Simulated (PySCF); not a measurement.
PySCF job for C5H7BO, SMILES C=CB(O)C#CC, PBE0/def2-TZVP. Geometry optimised at PBE0-D3(BJ)/def2-SVP. This is a generated structure with no PubChem entry under its InChIKey; it may be hypothetical. The values are those of a single conformer.

```python
import numpy as np
from pyscf import gto, scf, dft, lo
from pyscf.data import radii
from pyscf.prop.polarizability import rks as pol

mol = gto.M(
    atom='''
    C    -2.97393890   -0.83220845    0.13141157
    C    -1.65409575   -0.93950480   -0.07782070
    B    -0.67512197    0.25093593    0.16743692
    O    -1.19529186    1.42993881    0.60766395
    C     0.83688420    0.11511722   -0.07549017
    C     2.03605483    0.00108114   -0.27070619
    C     3.46124762   -0.14308856   -0.50152654
    H    -3.40986476    0.10835543    0.48572319
    H    -3.66804978   -1.66271368   -0.03822511
    H    -1.25665679   -1.89762723   -0.43263030
    H    -0.51638575    2.10103959    0.72938590
    H     3.97822150   -0.42134949    0.43060510
    H     3.90606488    0.79740008   -0.86250615
    H     3.66770352   -0.92767396   -1.24605675
    ''',
    basis='def2-TZVP',
    charge=0,
    spin=0,
    max_memory=1600,
    verbose=4,
)
mf = dft.RKS(mol, xc='pbe0').density_fit(auxbasis='def2-universal-jkfit')
mf.grids.level = 3
mf.conv_tol = 1e-10
mf.max_cycle = 100
mf.kernel()
mf.analyze()

# [left out here: the lines that compute and print the populations, bond orders and multipoles]
```

Output:

```
PySCF version 2.14.0

[INPUT] verbose = 4
[INPUT] num. atoms = 14
[INPUT] num. electrons = 50
[INPUT] charge = 0
[INPUT] spin (= nelec alpha-beta = 2S) = 0
[INPUT] symmetry False subgroup None
[INPUT] Mole.unit = angstrom
[INPUT] Symbol           X                Y                Z      unit          X                Y                Z       unit  Magmom
[INPUT]  1 C     -2.973938900000  -0.832208450000   0.131411570000 AA   -5.619930032190  -1.572646049049   0.248331876899 Bohr   0.0
[INPUT]  2 C     -1.654095750000  -0.939504800000  -0.077820700000 AA   -3.125787951307  -1.775406764714  -0.147059809822 Bohr   0.0
[INPUT]  3 B     -0.675121970000   0.250935930000   0.167436920000 AA   -1.275795623977   0.474200182513   0.316409921941 Bohr   0.0
[INPUT]  4 O     -1.195291860000   1.429938810000   0.607663950000 AA   -2.258774254322   2.702192725786   1.148318441271 Bohr   0.0
[INPUT]  5 C      0.836884200000   0.115117220000  -0.075490170000 AA    1.581481935976   0.217540018021  -0.142655746397 Bohr   0.0
[INPUT]  6 C      2.036054830000   0.001081140000  -0.270706190000 AA    3.847586003298   0.002043058502  -0.511560559324 Bohr   0.0
[INPUT]  7 C      3.461247620000  -0.143088560000  -0.501526540000 AA    6.540810051103  -0.270398189958  -0.947747804801 Bohr   0.0
[INPUT]  8 H     -3.409864760000   0.108355430000   0.485723190000 AA   -6.443710518206   0.204762086809   0.917883801450 Bohr   0.0
[INPUT]  9 H     -3.668049780000  -1.662713680000  -0.038225110000 AA   -6.931609495471  -3.142073478768  -0.072234988981 Bohr   0.0
[INPUT] 10 H     -1.256656790000  -1.897627230000  -0.432630300000 AA   -2.374737165675  -3.585995751217  -0.817552780188 Bohr   0.0
[INPUT] 11 H     -0.516385750000   2.101039590000   0.729385900000 AA   -0.975827642128   3.970389401968   1.378339590119 Bohr   0.0
[INPUT] 12 H      3.978221500000  -0.421349490000   0.430605100000 AA    7.517749097856  -0.796235138825   0.813725706841 Bohr   0.0
[INPUT] 13 H      3.906064880000   0.797400080000  -0.862506150000 AA    7.381392847982   1.506867762906  -1.629900404253 Bohr   0.0
[INPUT] 14 H      3.667703520000  -0.927673960000  -1.246056750000 AA    6.930955158903  -1.753049717291  -2.354705993166 Bohr   0.0

nuclear repulsion = 232.439079641963
number of shells = 105
number of NR pGTOs = 378
number of NR cGTOs = 259
basis = def2-TZVP
ecp = {}


[settings echo left out]
init E= -295.219585012608
  HOMO = -0.323450884955411  LUMO = -0.136432059173107  gap/eV = 5.08904
cycle= 1 E= -294.448885297056  delta_E= 0.771  |g|= 0.737  |ddm|= 3.21
  HOMO = -0.190831586186885  LUMO = 0.00428525677822833  gap/eV = 5.30940
cycle= 2 E= -294.311260725302  delta_E= 0.138  |g|= 1.11  |ddm|= 2.12
  HOMO = -0.259512436675272  LUMO = -0.0444030664531638  gap/eV = 5.85342
cycle= 3 E= -294.552014674754  delta_E= -0.241  |g|= 0.195  |ddm|= 1.22
  HOMO = -0.281326883087505  LUMO = -0.0523398939129613  gap/eV = 6.23105
cycle= 4 E= -294.560310752825  delta_E= -0.0083  |g|= 0.0753  |ddm|= 0.194
  HOMO = -0.282187621914377  LUMO = -0.0534401395633921  gap/eV = 6.22454
cycle= 5 E= -294.561290697064  delta_E= -0.00098  |g|= 0.0418  |ddm|= 0.0721
  HOMO = -0.279190466477449  LUMO = -0.0511833892364066  gap/eV = 6.20439
cycle= 6 E= -294.561706853919  delta_E= -0.000416  |g|= 0.00359  |ddm|= 0.0348
  HOMO = -0.279313545593967  LUMO = -0.0511147352385279  gap/eV = 6.20961
cycle= 7 E= -294.56170946571  delta_E= -2.61e-06  |g|= 0.00146  |ddm|= 0.00518
  HOMO = -0.279292544934416  LUMO = -0.0511264455613301  gap/eV = 6.20872
cycle= 8 E= -294.561709902696  delta_E= -4.37e-07  |g|= 0.000572  |ddm|= 0.00133
  HOMO = -0.279303447664908  LUMO = -0.0511326310483007  gap/eV = 6.20884
cycle= 9 E= -294.561709983627  delta_E= -8.09e-08  |g|= 0.00014  |ddm|= 0.00054
  HOMO = -0.279295150325169  LUMO = -0.0511283338478066  gap/eV = 6.20874
cycle= 10 E= -294.561709988819  delta_E= -5.19e-09  |g|= 3.22e-05  |ddm|= 0.000139
  HOMO = -0.279297369848589  LUMO = -0.0511273049115601  gap/eV = 6.20882
cycle= 11 E= -294.561709989067  delta_E= -2.49e-10  |g|= 8.84e-06  |ddm|= 4.6e-05
  HOMO = -0.279297468849881  LUMO = -0.0511279206328119  gap/eV = 6.20881
cycle= 12 E= -294.561709989081  delta_E= -1.33e-11  |g|= 6.06e-06  |ddm|= 1.27e-05
  HOMO = -0.279297623580801  LUMO = -0.0511278145117551  gap/eV = 6.20882
Extra cycle  E= -294.561709989067  delta_E= 1.41e-11  |g|= 1.02e-05  |ddm|= 1.14e-05
converged SCF energy = -294.561709989067
**** SCF Summaries ****
Total Energy =                        -294.561709989066685
Nuclear Repulsion Energy =             232.439079641963332
One-electron Energy =                 -858.383344587079819
Two-electron Energy =                  331.382554956049830
Two-electron Coulomb Energy =          373.377803476933252
DFT Exchange-Correlation Energy =      -41.995248520883415
HOMO-LUMO gap [eV] =                     6.208816752687497
**** MO energy ****
MO #1   energy= -19.2197119427385  occ= 2
MO #2   energy= -10.2525003109523  occ= 2
[...]
pop of  3 O 3dx2-y2       0.00158
pop of  3 O 4dxy          0.00016
pop of  3 O 4dyz          0.00012
pop of  3 O 4dz^2         0.00025
pop of  3 O 4dxz          0.00013
pop of  3 O 4dx2-y2       0.00013
pop of  3 O 4f-3          0.00017
pop of  3 O 4f-2          0.00014
pop of  3 O 4f-1          0.00019
pop of  3 O 4f+0          0.00014
pop of  3 O 4f+1          0.00014
pop of  3 O 4f+2          0.00010
pop of  3 O 4f+3          0.00035
pop of  4 C 1s            1.99990
pop of  4 C 2s            1.01000
pop of  4 C 3s            0.00506
pop of  4 C 4s            0.00066
pop of  4 C 5s            0.00018
pop of  4 C 2px           1.15215
pop of  4 C 2py           0.98601
pop of  4 C 2pz           1.01522
pop of  4 C 3px           0.00314
pop of  4 C 3py           0.00284
pop of  4 C 3pz           0.00135
pop of  4 C 4px           0.00161
pop of  4 C 4py           0.00041
pop of  4 C 4pz           0.00016
pop of  4 C 3dxy          0.00071
pop of  4 C 3dyz          0.00011
pop of  4 C 3dz^2         0.00084
pop of  4 C 3dxz          0.00052
pop of  4 C 3dx2-y2       0.00239
pop of  4 C 4dxy          0.00041
pop of  4 C 4dyz          0.00006
pop of  4 C 4dz^2         0.00007
pop of  4 C 4dxz          0.00028
pop of  4 C 4dx2-y2       0.00009
pop of  4 C 4f-3          0.00039
pop of  4 C 4f-2          0.00005
pop of  4 C 4f-1          0.00003
pop of  4 C 4f+0          0.00023
pop of  4 C 4f+1          0.00068
pop of  4 C 4f+2          0.00042
pop of  4 C 4f+3          0.00129
pop of  5 C 1s            1.99990
pop of  5 C 2s            0.96517
pop of  5 C 3s            0.00533
pop of  5 C 4s            0.00057
pop of  5 C 5s            0.00020
pop of  5 C 2px           1.07223
pop of  5 C 2py           1.00876
pop of  5 C 2pz           0.93279
pop of  5 C 3px           0.00422
pop of  5 C 3py           0.00264
pop of  5 C 3pz           0.00223
pop of  5 C 4px           0.00110
pop of  5 C 4py           0.00044
pop of  5 C 4pz           0.00032
pop of  5 C 3dxy          0.00057
pop of  5 C 3dyz          0.00009
pop of  5 C 3dz^2         0.00065
pop of  5 C 3dxz          0.00067
pop of  5 C 3dx2-y2       0.00204
pop of  5 C 4dxy          0.00034
pop of  5 C 4dyz          0.00000
pop of  5 C 4dz^2         0.00006
pop of  5 C 4dxz          0.00031
pop of  5 C 4dx2-y2       0.00006
pop of  5 C 4f-3          0.00046
pop of  5 C 4f-2          0.00005
pop of  5 C 4f-1          0.00002
pop of  5 C 4f+0          0.00024
pop of  5 C 4f+1          0.00077
pop of  5 C 4f+2          0.00040
pop of  5 C 4f+3          0.00144
pop of  6 C 1s            1.99990
pop of  6 C 2s            1.01254
pop of  6 C 3s            0.00270
pop of  6 C 4s            0.00166
pop of  6 C 5s            0.00009
pop of  6 C 2px           1.02778
pop of  6 C 2py           1.14248
pop of  6 C 2pz           1.14041
pop of  6 C 3px           0.00377
pop of  6 C 3py           0.00220
pop of  6 C 3pz           0.00222
pop of  6 C 4px           0.00125
pop of  6 C 4py           0.00033
pop of  6 C 4pz           0.00035
pop of  6 C 3dxy          0.00062
pop of  6 C 3dyz          0.00123
pop of  6 C 3dz^2         0.00118
pop of  6 C 3dxz          0.00071
pop of  6 C 3dx2-y2       0.00186
pop of  6 C 4dxy          0.00008
pop of  6 C 4dyz          0.00014
pop of  6 C 4dz^2         0.00005
pop of  6 C 4dxz          0.00010
pop of  6 C 4dx2-y2       0.00005
pop of  6 C 4f-3          0.00007
pop of  6 C 4f-2          0.00010
pop of  6 C 4f-1          0.00041
pop of  6 C 4f+0          0.00015
pop of  6 C 4f+1          0.00042
pop of  6 C 4f+2          0.00060
pop of  6 C 4f+3          0.00059
pop of  7 H 1s            0.86363
pop of  7 H 2s            0.00555
pop of  7 H 3s            0.00261
pop of  7 H 2px           0.00016
pop of  7 H 2py           0.00072
pop of  7 H 2pz           0.00024
pop of  8 H 1s            0.87068
pop of  8 H 2s            0.00519
pop of  8 H 3s            0.00242
pop of  8 H 2px           0.00036
pop of  8 H 2py           0.00053
pop of  8 H 2pz           0.00018
pop of  9 H 1s            0.87160
pop of  9 H 2s            0.00485
pop of  9 H 3s            0.00230
pop of  9 H 2px           0.00014
pop of  9 H 2py           0.00060
pop of  9 H 2pz           0.00023
pop of  10 H 1s           0.62458
pop of  10 H 2s           0.00787
pop of  10 H 3s           0.00626
pop of  10 H 2px          0.00104
pop of  10 H 2py          0.00082
pop of  10 H 2pz          0.00143
pop of  11 H 1s           0.84248
pop of  11 H 2s           0.00474
pop of  11 H 3s           0.00249
pop of  11 H 2px          0.00025
pop of  11 H 2py          0.00008
pop of  11 H 2pz          0.00052
pop of  12 H 1s           0.84645
pop of  12 H 2s           0.00470
pop of  12 H 3s           0.00249
pop of  12 H 2px          0.00020
pop of  12 H 2py          0.00054
pop of  12 H 2pz          0.00011
pop of  13 H 1s           0.84556
pop of  13 H 2s           0.00476
pop of  13 H 3s           0.00251
pop of  13 H 2px          0.00011
pop of  13 H 2py          0.00039
pop of  13 H 2pz          0.00035
 [note: PySCF takes these on meta-Lowdin orbitals]
 ** Mulliken atomic charges  **
charge of    0C =     -0.19382
charge of    1C =     -0.21993
charge of    2B =      0.27619
charge of    3O =     -0.49237
charge of    4C =     -0.18724
charge of    5C =     -0.00407
charge of    6C =     -0.34604
charge of    7H =      0.12709
charge of    8H =      0.12065
charge of    9H =      0.12027
charge of   10H =      0.35801
charge of   11H =      0.14944
charge of   12H =      0.14552
charge of   13H =      0.14631
Dipole moment(X, Y, Z, Debye):  2.21544,  0.26701, -0.18732
Mulliken charges [-0.2008 -0.2622  0.2632 -0.4055 -0.0647 -0.0404 -0.4958  0.1444  0.1277
  0.1135  0.3281  0.1655  0.1623  0.1646] spin [0. 0. 0. 0. 0. 0. 0. 0. 0. 0. 0. 0. 0. 0.]
lowdin charges [-0.1397 -0.1225 -0.6823  0.2201  0.0123 -0.0699 -0.2862  0.1347  0.1224
  0.1565  0.214   0.1491  0.1455  0.146 ] spin [0. 0. 0. 0. 0. 0. 0. 0. 0. 0. 0. 0. 0. 0.]
meta_lowdin charges [-0.1938 -0.2199  0.2762 -0.4924 -0.1872 -0.0041 -0.346   0.1271  0.1207
  0.1203  0.358   0.1494  0.1455  0.1463] spin [0. 0. 0. 0. 0. 0. 0. 0. 0. 0. 0. 0. 0. 0.]
IAO charges [-0.2471 -0.2874  0.3521 -0.5287 -0.2139  0.0022 -0.4423  0.1555  0.1501
  0.1509  0.3779  0.1793  0.1753  0.1762] spin [0. 0. 0. 0. 0. 0. 0. 0. 0. 0. 0. 0. 0. 0.]
bond order C1-C2: Mayer 1.897, Wiberg (Lowdin) 2.098
bond order C1-B3: Mayer 0.079, Wiberg (Lowdin) 0.346
bond order C2-B3: Mayer 1.058, Wiberg (Lowdin) 1.186
bond order C2-O4: Mayer -0.019, Wiberg (Lowdin) 0.105
bond order B3-O4: Mayer 1.331, Wiberg (Lowdin) 1.958
bond order C2-C5: Mayer -0.031, Wiberg (Lowdin) 0.135
bond order B3-C5: Mayer 1.138, Wiberg (Lowdin) 1.207
bond order O4-C5: Mayer -0.001, Wiberg (Lowdin) 0.123
bond order B3-C6: Mayer 0.031, Wiberg (Lowdin) 0.367
bond order C5-C6: Mayer 2.630, Wiberg (Lowdin) 2.661
bond order C5-C7: Mayer -0.034, Wiberg (Lowdin) 0.254
bond order C6-C7: Mayer 0.979, Wiberg (Lowdin) 1.392
bond order C1-H8: Mayer 0.940, Wiberg (Lowdin) 0.880
bond order C2-H8: Mayer 0.010, Wiberg (Lowdin) 0.110
bond order C1-H9: Mayer 0.952, Wiberg (Lowdin) 0.895
bond order C2-H9: Mayer 0.005, Wiberg (Lowdin) 0.113
bond order C1-H10: Mayer -0.000, Wiberg (Lowdin) 0.111
bond order C2-H10: Mayer 0.942, Wiberg (Lowdin) 0.805
bond order B3-H10: Mayer 0.006, Wiberg (Lowdin) 0.103
bond order B3-H11: Mayer 0.024, Wiberg (Lowdin) 0.148
bond order O4-H11: Mayer 0.870, Wiberg (Lowdin) 0.938
bond order C7-H12: Mayer 0.972, Wiberg (Lowdin) 0.871
bond order C7-H13: Mayer 0.978, Wiberg (Lowdin) 0.876
bond order C7-H14: Mayer 0.975, Wiberg (Lowdin) 0.876
dipole / D [ 2.2154  0.267  -0.1873] traceless quadrupole (Buckingham) / D A [[ 8.1732  2.7432 -1.2216]
 [ 2.7432 -0.5356  2.1299]
 [-1.2216  2.1299 -7.6376]]
ESP charges [-0.4136 -0.275   0.814  -0.6954 -0.8256  0.4629 -0.6917  0.2025  0.1904
  0.1499  0.4465  0.2126  0.2078  0.2148]
Isotropic polarizability 80.0318377373
Polarizability anisotropy 69.9426827574
```

The calculation finished and met its thresholds.
